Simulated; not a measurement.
Reactions of CH$_{5}$CdNS, SMILES `C[S][Cd][NH2]`.

Computed with an electronic-structure code on PBE0-D4/def2-TZVP structures; ΔE is electronic, products minus reactants. CCSD(T)/CBS is the MP2 limit (def2-TZVPP, def2-QZVPP) plus CCSD(T) − MP2 in def2-TZVPP, frozen cores. This one scheme is used for every species. DFT in def2-TZVPP. Triplets are unrestricted, without spin–orbit coupling. Elements past krypton have def2 core potentials. For Cd outer-core shells are correlated without core-valence functions, which leaves a few kJ/mol of doubt a bond. One conformer a species, not always the lowest.

| reaction | ωB97X-V (eV) | CCSD/CBS(def2) (eV) | PBE0-D4 (eV) |
| --- | --- | --- | --- |
| `C[S][Cd][NH2]` + H₂O → `[NH2][Cd][OH]` + CH₃SH | 0.70 | 0.77 | 0.81 |
| `C[S][Cd][NH2]` + H–F → `C[S][Cd][F]` + NH₃ | -0.61 | -0.55 | -0.53 |
| `C[S][Cd][NH2]` + ethane → `C[CH2][Cd][NH2]` + CH₃SH | 1.17 | 1.19 | 1.18 |
| `C[S][Cd][NH2]` → `[CH2]` (triplet) + `[NH2][Cd][SH]` | 4.34 | 4.10 | 4.22 |
| `C[S][Cd][NH2]` + H₂S → `[NH2][Cd][SH]` + CH₃SH | -0.16 | -0.15 | -0.15 |
| `C[S][Cd][NH2]` + dimethylamine → `C[S][Cd][N](C)C` + NH₃ | 0.14 | 0.14 | 0.12 |
| `C[S][Cd][NH2]` + NH₃ → `[NH2][Cd][NH2]` + CH₃SH | 0.91 | 0.95 | 0.98 |
| `C[S][Cd][NH2]` + H–F → `[NH2][Cd][F]` + CH₃SH | 0.29 | 0.41 | 0.44 |
| `C[S][Cd][NH2]` + CH₃OH → `C[O][Cd][NH2]` + CH₃SH | 0.79 | 0.86 | 0.89 |
| `C[S][Cd][NH2]` + `CO[SiH](F)S` → `CO[SiH](F)SC` + `[NH2][Cd][SH]` | -0.20 | -0.19 | -0.20 |

Question: Give the CCSD(T)/CBS values in the same order. (An estimate is asked.)

Answer: the program gave: 0.78, -0.50, 1.16, 4.23, -0.14, 0.12, 0.94, 0.44, 0.86, -0.19 eV.

Largest T1 diagnostic: 0.016, for `[NH2][Cd][F]`.

Wall-clock times of runs on species here (2 to 15 atoms): PBE0-D4/def2-TZVPP single point (20 runs), 0.15 to 3.5 s each on 2 to 4 threads, plus one NVIDIA H100 GPU for 2 of the runs; PBE0-D4/def2-TZVP vibrational analysis (19 runs), 0.8 s to 2.4 min each on 2 to 4 threads, plus one NVIDIA H100 GPU for one of the runs. They ran on various AMD EPYC, Arm Neoverse and Intel Xeon processors (where recorded). Some hosts and some GPUs were shared, and the program was a development build.
